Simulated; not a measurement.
The numbers below are computed, except where a source is named.
Au I, 79 electrons, occupied as [Xe] 4f14 5d9.75 6s1 6p0.25 (fractional occupations, a model configuration).

Level of theory: Dirac Kohn-Sham, PBEsol, spin-unpolarised, spherical densities, finite nucleus; open shells fill j = l - 1/2 first; Fermi nuclear charge, rms radius 5.4371 fm (a radial shooting solver on a logarithmic mesh with Libxc functionals).

Energy parts (eV):
total: -518063.09
kinetic: 594699.27
electron-nucleus: -1304596.91
Hartree: 201631.87
exchange-correlation: -9797.33

Orbitals (lengths in bohr, moments of r in powers of bohr):
orbital,occ.,eigenvalue (eV),<r^2>,small-component weight
1s1/2,2,-80582.43,0.0003936,8.99e-02
2s1/2,2,-14208.86,0.005942,2.06e-02
2p1/2,2,-13631.12,0.004203,2.07e-02
2p3/2,4,-11796.67,0.005391,1.84e-02
3s1/2,2,-3354.027,0.03860,6.88e-03
3p1/2,2,-3093.059,0.03518,6.83e-03
3p3/2,4,-2688.304,0.04160,6.16e-03
3d3/2,4,-2252.913,0.03191,6.05e-03
3d5/2,6,-2165.883,0.03365,5.87e-03
4s1/2,2,-728.4506,0.1873,2.33e-03
4p1/2,2,-616.9822,0.1910,2.24e-03
4p3/2,4,-519.8242,0.2238,1.98e-03
4d3/2,4,-336.9452,0.2364,1.78e-03
4d5/2,6,-318.8482,0.2480,1.71e-03
4f5/2,6,-84.2516,0.2975,1.34e-03
4f7/2,8,-80.4391,0.3060,1.31e-03
5s1/2,2,-109.2334,0.9659,5.87e-04
5p1/2,2,-73.0164,1.138,5.02e-04
5p3/2,4,-56.4511,1.378,4.22e-04
5d3/2,4,-8.8095,2.904,2.22e-04
5d5/2,5.75,-7.2520,3.237,2.03e-04
6s1/2,1,-6.3613,9.058,6.22e-05
6p1/2,0.25,-1.4765,21.96,2.55e-05
6p3/2,0,-0.9091,32.80,1.66e-05

The highest occupied level is 6p1/2 at -1.476 eV. Summed over all electrons, <r^2> = 63.50 bohr^2, which gives a Langevin (diamagnetic) susceptibility term of -50.3 x 10^-6 cm^3/mol.

Time and hardware: the calculation behind this took 0.19 s of wall time on one thread (processor not recorded).
